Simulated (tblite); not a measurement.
Species: C3H7FSi.
Numbering: `[CH2:1]=[CH:2][CH2:3][SiH2:4][F:5]` (hydrogens: H6, H7 on C1; H8 on C2; H9, H10 on C3; H11, H12 on Si4)

Computed with GFN2-xTB (tblite), gas phase: Langevin dynamics at 300 K from the optimised GFN2-xTB geometry, time step 0.5 fs, friction 0.01 fs⁻¹, 2000 steps.

Start geometry:
```
atom  x, y, z in Å
C1      2.005    0.018   -0.556
C2      1.068   -0.021    0.374
C3     -0.248   -0.702    0.225
Si4    -1.682    0.538    0.061
F5     -3.032   -0.337   -0.073
H6      1.877   -0.475   -1.506
H7      2.937    0.535   -0.409
H8      1.223    0.482    1.320
H9     -0.428   -1.337    1.096
H10    -0.228   -1.352   -0.652
H11    -1.610    1.314   -1.167
H12    -1.879    1.336    1.262
```

The statistics below take the 31 frames saved every 25 fs from 250 to 1000 fs; their kinetic temperature (all 3N coordinates) averages 294 K.

Question: How do the bond lengths spread?

Answer: 
```
   bond  start (Å)  mean (Å)  standard deviation (Å)  shortest (Å)  longest (Å)
  C1=C2      1.321     1.324                   0.019         1.277        1.379
  C2–C3      1.489     1.498                   0.032         1.428        1.570
 C3–Si4      1.903     1.916                   0.042         1.837        2.005
 Si4–F5      1.614     1.615                   0.024         1.557        1.656
  C1–H6      1.078     1.091                   0.045         1.013        1.167
  C1–H7      1.076     1.082                   0.040         0.995        1.143
  C2–H8      1.082     1.082                   0.026         1.037        1.138
  C3–H9      1.093     1.096                   0.024         1.045        1.156
 C3–H10      1.092     1.095                   0.030         1.035        1.150
Si4–H11      1.455     1.464                   0.034         1.372        1.559
Si4–H12      1.456     1.469                   0.056         1.368        1.610
```

Question: Give the same statistics for bond angles, one of each kind.

Answer: 
```json
{"angle": "C2–C1–H6", "start (°)": "121.6", "mean (°)": "121.7", "standard deviation (°)": "4.4", "smallest (°)": "109.6", "largest (°)": "128.7"}
{"angle": "C2–C1–H7", "start (°)": "122.1", "mean (°)": "121.8", "standard deviation (°)": "4.9", "smallest (°)": "110.8", "largest (°)": "132.5"}
{"angle": "H6–C1–H7", "start (°)": "116.3", "mean (°)": "115.7", "standard deviation (°)": "4.5", "smallest (°)": "105.2", "largest (°)": "126.0"}
{"angle": "C1–C2–C3", "start (°)": "124.7", "mean (°)": "124.1", "standard deviation (°)": "3.0", "smallest (°)": "119.3", "largest (°)": "131.3"}
{"angle": "C1–C2–H8", "start (°)": "120.0", "mean (°)": "119.4", "standard deviation (°)": "3.8", "smallest (°)": "113.0", "largest (°)": "127.2"}
{"angle": "C3–C2–H8", "start (°)": "115.3", "mean (°)": "115.9", "standard deviation (°)": "3.9", "smallest (°)": "109.3", "largest (°)": "123.0"}
{"angle": "C2–C3–Si4", "start (°)": "112.1", "mean (°)": "111.4", "standard deviation (°)": "4.6", "smallest (°)": "101.0", "largest (°)": "120.9"}
{"angle": "C2–C3–H9", "start (°)": "109.3", "mean (°)": "109.0", "standard deviation (°)": "4.3", "smallest (°)": "100.3", "largest (°)": "116.8"}
{"angle": "Si4–C3–H9", "start (°)": "108.8", "mean (°)": "108.9", "standard deviation (°)": "5.7", "smallest (°)": "99.4", "largest (°)": "118.7"}
{"angle": "H9–C3–H10", "start (°)": "107.3", "mean (°)": "107.9", "standard deviation (°)": "3.5", "smallest (°)": "101.6", "largest (°)": "115.3"}
{"angle": "C3–Si4–F5", "start (°)": "106.5", "mean (°)": "108.9", "standard deviation (°)": "4.0", "smallest (°)": "98.5", "largest (°)": "117.7"}
{"angle": "C3–Si4–H11", "start (°)": "112.5", "mean (°)": "111.4", "standard deviation (°)": "5.9", "smallest (°)": "101.2", "largest (°)": "126.1"}
{"angle": "F5–Si4–H11", "start (°)": "105.1", "mean (°)": "104.5", "standard deviation (°)": "4.6", "smallest (°)": "95.2", "largest (°)": "116.4"}
{"angle": "H11–Si4–H12", "start (°)": "114.3", "mean (°)": "114.1", "standard deviation (°)": "5.4", "smallest (°)": "103.3", "largest (°)": "124.1"}
```

Question: How far does each atom move about its mean position (frames aligned on the start, all atoms weighted alike), and what rms force does it feel?

Answer: 
```
atom  rms displacement (Å)  rms force (eV/Å)
  C1                  0.17              2.41
  C2                  0.14              1.94
  C3                  0.15              1.81
 Si4                  0.13              1.52
  F5                  1.09              0.72
  H6                  0.41              1.50
  H7                  0.24              1.44
  H8                  0.35              0.93
  H9                  0.26              0.87
 H10                  0.27              1.00
 H11                  1.17              0.74
 H12                  1.02              1.06
```

The displacements run from 0.13 to 1.17 Å, the largest at H11.

Question: Follow the torsions C1–C2–C3–Si4 and C2–C3–Si4–F5 through every second one of these frames.

Answer: 
```json
{"t (fs)": "250", "C1–C2–C3–Si4 (°)": "-88", "C2–C3–Si4–F5 (°)": "-152"}
{"t (fs)": "300", "C1–C2–C3–Si4 (°)": "-84", "C2–C3–Si4–F5 (°)": "-147"}
{"t (fs)": "350", "C1–C2–C3–Si4 (°)": "-72", "C2–C3–Si4–F5 (°)": "-142"}
{"t (fs)": "400", "C1–C2–C3–Si4 (°)": "-64", "C2–C3–Si4–F5 (°)": "-130"}
{"t (fs)": "450", "C1–C2–C3–Si4 (°)": "-79", "C2–C3–Si4–F5 (°)": "-113"}
{"t (fs)": "500", "C1–C2–C3–Si4 (°)": "-99", "C2–C3–Si4–F5 (°)": "-103"}
{"t (fs)": "550", "C1–C2–C3–Si4 (°)": "-111", "C2–C3–Si4–F5 (°)": "-77"}
{"t (fs)": "600", "C1–C2–C3–Si4 (°)": "-106", "C2–C3–Si4–F5 (°)": "-63"}
{"t (fs)": "650", "C1–C2–C3–Si4 (°)": "-103", "C2–C3–Si4–F5 (°)": "-52"}
{"t (fs)": "700", "C1–C2–C3–Si4 (°)": "-100", "C2–C3–Si4–F5 (°)": "-36"}
{"t (fs)": "750", "C1–C2–C3–Si4 (°)": "-103", "C2–C3–Si4–F5 (°)": "-32"}
{"t (fs)": "800", "C1–C2–C3–Si4 (°)": "-111", "C2–C3–Si4–F5 (°)": "-14"}
{"t (fs)": "850", "C1–C2–C3–Si4 (°)": "-119", "C2–C3–Si4–F5 (°)": "-13"}
{"t (fs)": "900", "C1–C2–C3–Si4 (°)": "-116", "C2–C3–Si4–F5 (°)": "-14"}
{"t (fs)": "950", "C1–C2–C3–Si4 (°)": "-117", "C2–C3–Si4–F5 (°)": "-13"}
{"t (fs)": "1000", "C1–C2–C3–Si4 (°)": "-111", "C2–C3–Si4–F5 (°)": "-8"}
```

Largest departure from the start value over all these frames: C1–C2–C3–Si4 48° (start -108°), C2–C3–Si4–F5 173° (start -179°).

The run is classical and short, so these are rough statistics of one trajectory.

What follows is the cost of the whole dynamics run. On one thread of an Arm Neoverse V1 (shared host), this took 8.2 s and 0.18 GiB of memory at its peak.
